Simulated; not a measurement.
```yaml
crystal:
  periodic: [false, false, false]
  atoms:
    - {symbol: C, position_ang: [-9.666461, 0.835101, -2.194952]}
    - {symbol: C, position_ang: [-8.091190, 1.107828, -1.677794]}
    - {symbol: C, position_ang: [-7.080152, -0.032152, -1.221469]}
    - {symbol: C, position_ang: [-5.663877, 0.488751, -0.798531]}
    - {symbol: C, position_ang: [-4.369584, -0.332058, -0.288382]}
    - {symbol: S, position_ang: [-2.590745, 0.499494, -0.389220]}
    - {symbol: C, position_ang: [-1.714805, -1.068471, 0.404974]}
    - {symbol: C, position_ang: [-0.118271, -1.076080, 0.628398]}
    - {symbol: S, position_ang: [0.996503, 0.231231, -0.330488]}
    - {symbol: C, position_ang: [2.648274, -0.422041, 0.511488]}
    - {symbol: C, position_ang: [4.091013, 0.222666, 0.210055]}
    - {symbol: S, position_ang: [5.651525, -0.490554, 1.198496]}
    - {symbol: C, position_ang: [6.878436, 0.746177, 0.290007]}
    - {symbol: N, position_ang: [8.388782, 0.702270, 0.580329]}
    - {symbol: C, position_ang: [8.933001, -0.125999, 1.865822]}
    - {symbol: C, position_ang: [9.316817, 1.870588, -0.057785]}
    - {symbol: C, position_ang: [6.098237, 1.675307, -0.696611]}
    - {symbol: C, position_ang: [4.532341, 1.379373, -0.756348]}
    - {symbol: C, position_ang: [3.481085, 2.237668, -1.750280]}
    - {symbol: C, position_ang: [2.305868, -1.612932, 1.472598]}
    - {symbol: C, position_ang: [0.767019, -1.993556, 1.552988]}
    - {symbol: C, position_ang: [0.174323, -3.217781, 2.542505]}
    - {symbol: C, position_ang: [-2.787047, -2.166290, 0.723933]}
    - {symbol: C, position_ang: [-4.279872, -1.769997, 0.344400]}
    - {symbol: C, position_ang: [-5.593759, -2.784935, 0.616561]}
    - {symbol: S, position_ang: [-5.581921, 2.444330, -0.948092]}
    - {symbol: C, position_ang: [-7.430381, 2.529855, -1.601120]}
    - {symbol: C, position_ang: [-8.092743, 3.915556, -1.980152]}
    - {symbol: N, position_ang: [-8.658032, 5.064592, -2.298098]}
    - {symbol: H, position_ang: [-10.227124, 1.890350, -2.524360]}
    - {symbol: H, position_ang: [-9.687391, 0.065426, -3.171205]}
    - {symbol: H, position_ang: [-10.343349, 0.303068, -1.297742]}
    - {symbol: H, position_ang: [-7.371417, -1.224584, -1.248868]}
    - {symbol: H, position_ang: [8.429451, -1.263513, 1.884039]}
    - {symbol: H, position_ang: [10.162238, -0.261346, 1.781103]}
    - {symbol: H, position_ang: [8.668320, 0.427029, 2.956318]}
    - {symbol: H, position_ang: [10.509699, 1.597923, 0.136470]}
    - {symbol: H, position_ang: [9.083290, 2.998047, 0.430303]}
    - {symbol: H, position_ang: [9.137331, 1.943196, -1.285482]}
    - {symbol: H, position_ang: [6.632601, 2.555419, -1.366578]}
    - {symbol: H, position_ang: [2.618948, 2.848988, -1.093498]}
    - {symbol: H, position_ang: [4.097549, 3.069773, -2.431665]}
    - {symbol: H, position_ang: [2.866502, 1.488070, -2.529899]}
    - {symbol: H, position_ang: [3.170981, -2.201853, 2.122052]}
    - {symbol: H, position_ang: [1.036871, -3.583836, 3.354210]}
    - {symbol: H, position_ang: [-0.165204, -4.219507, 1.886339]}
    - {symbol: H, position_ang: [-0.824344, -2.846257, 3.181303]}
    - {symbol: H, position_ang: [-2.500343, -3.260888, 1.200414]}
    - {symbol: H, position_ang: [-5.991539, -3.319745, -0.434679]}
    - {symbol: H, position_ang: [-5.289731, -3.696445, 1.399989]}
    - {symbol: H, position_ang: [-6.557713, -2.167235, 1.098196]}
basis:
  gaussian: {orbitals: pcseg-2, fitting: {mean_field: def2-universal-jkfit}}
hamiltonian: {xc: {name: PBEsol}, dispersion: d3bjatm}
output: {forces: true}
```

```sh
$ dft run in.yaml --threads 2 --pin off --events-out ev --progress --plain --max-ram 32768MiB --backend cuda --devices 0, --max-vram 18GiB
```

It prints (some lines left out):

```
Functional definition: PBEsol
2787 factors; integrals over basis functions are off by at most 1.2e0 eV
mean field evaluation 1: about -70207.1907 eV, gradient 1.7e2 eV
mean field evaluation 2: about -69375.6849 eV, gradient 5.4e2 eV
mean field evaluation 4: about -67333.4775 eV, gradient 6.4e2 eV
mean field evaluation 8: about -70284.7957 eV, gradient 1.1e-1 eV
mean field evaluation 16: about -70283.5085 eV, gradient 4.9e0 eV
mean field -70284.80806611 eV, -2582.9190556756 hartree, gradient 9.0e-6 eV, S^2 0.000000; 1 other end points of the search recorded, 0 dependent functions left out
reference -70284.80820686 eV, -2582.9190608480 hartree; 119, 119 occupied and 1075, 1075 virtual orbitals, 2787 factors
Total energy: -70285.67417947 eV, -2582.9508847544 hartree
Atom 0 force     0.089328    -0.057759     0.041525 eV/Å
Atom 1 force     2.049328     0.932026     0.580673 eV/Å
Atom 2 force     1.012438     2.238424    -0.005493 eV/Å
Atom 3 force    -1.223250    -0.861345    -0.348299 eV/Å
Atom 4 force    -0.455740    -1.317485     0.599933 eV/Å
Atom 5 force    -1.462990    -3.893928     1.464683 eV/Å
Atom 6 force    -0.689273    -1.264508     0.419030 eV/Å
Atom 7 force     0.267591    -1.038907     1.029546 eV/Å
Atom 8 force     0.915690    -3.084460     2.854054 eV/Å
Atom 9 force     0.251136    -1.343171     1.209277 eV/Å
Atom 10 force    -0.282145     1.190110    -1.079324 eV/Å
Atom 11 force    -0.302773     3.092155    -2.974779 eV/Å
Atom 12 force    -0.140403     1.358445    -0.950230 eV/Å
Atom 13 force    -1.319695     0.409797     0.154889 eV/Å
Atom 14 force    -0.153364     0.102786    -0.030871 eV/Å
Atom 15 force    -0.150123     0.021272     0.104940 eV/Å
Atom 16 force    -0.630686    -1.850353     1.514551 eV/Å
Atom 17 force     1.015027    -1.339447     1.453081 eV/Å
Atom 18 force    -0.031056    -0.078791     0.074518 eV/Å
Atom 19 force    -1.423470     1.375969    -1.381959 eV/Å
Atom 20 force     0.556080     1.728276    -1.295703 eV/Å
Atom 21 force    -0.004951     0.060903    -0.092153 eV/Å
Atom 22 force    -0.235838     2.169021    -1.041952 eV/Å
Atom 23 force     1.538109     1.559920    -0.391084 eV/Å
Atom 24 force     0.052197     0.060850    -0.053498 eV/Å
Atom 25 force    -3.151867    -3.085506    -0.817692 eV/Å
Atom 26 force    -1.257380    -1.190505    -0.311994 eV/Å
Atom 27 force    -2.222010     4.368943    -1.241370 eV/Å
Atom 28 force     4.342108    -8.824160     2.445637 eV/Å
Atom 29 force     1.593089    -2.561029     0.880135 eV/Å
Atom 30 force     0.216342     1.932822     2.434672 eV/Å
Atom 31 force     1.816543     1.351545    -2.139235 eV/Å
Atom 32 force     0.814922     3.132784     0.094832 eV/Å
Atom 33 force     1.113918     2.913384    -0.264660 eV/Å
Atom 34 force    -3.116045     0.487637    -0.013944 eV/Å
Atom 35 force     0.584428    -1.232484    -2.792034 eV/Å
Atom 36 force    -3.095149     0.470138    -0.356903 eV/Å
Atom 37 force     0.462779    -2.861467    -1.091304 eV/Å
Atom 38 force     0.270672    -0.385126     3.101007 eV/Å
Atom 39 force    -1.383069    -2.348279     1.793014 eV/Å
Atom 40 force     2.213789    -1.569691    -1.476791 eV/Å
Atom 41 force    -1.405430    -2.142461     1.784705 eV/Å
Atom 42 force     1.615390     1.716654     1.994881 eV/Å
Atom 43 force    -2.274961     1.561597    -1.720129 eV/Å
Atom 44 force    -2.064712     1.037313    -2.098496 eV/Å
Atom 45 force     0.897231     2.549017     1.481813 eV/Å
Atom 46 force     2.493898    -0.754775    -1.661139 eV/Å
Atom 47 force    -0.701539     2.889731    -1.247456 eV/Å
Atom 48 force     1.111931     1.393646     2.516630 eV/Å
Atom 49 force    -0.613317     2.356154    -1.950665 eV/Å
Atom 50 force     2.497272    -1.375682    -1.198870 eV/Å
Dipole moment:     1.973958    -1.228480     0.553387 e Å
```

It took 13 s on 2 threads of AMD EPYC 7R13 on a shared host and a share (18 GiB) of an NVIDIA H100 80GB HBM3.
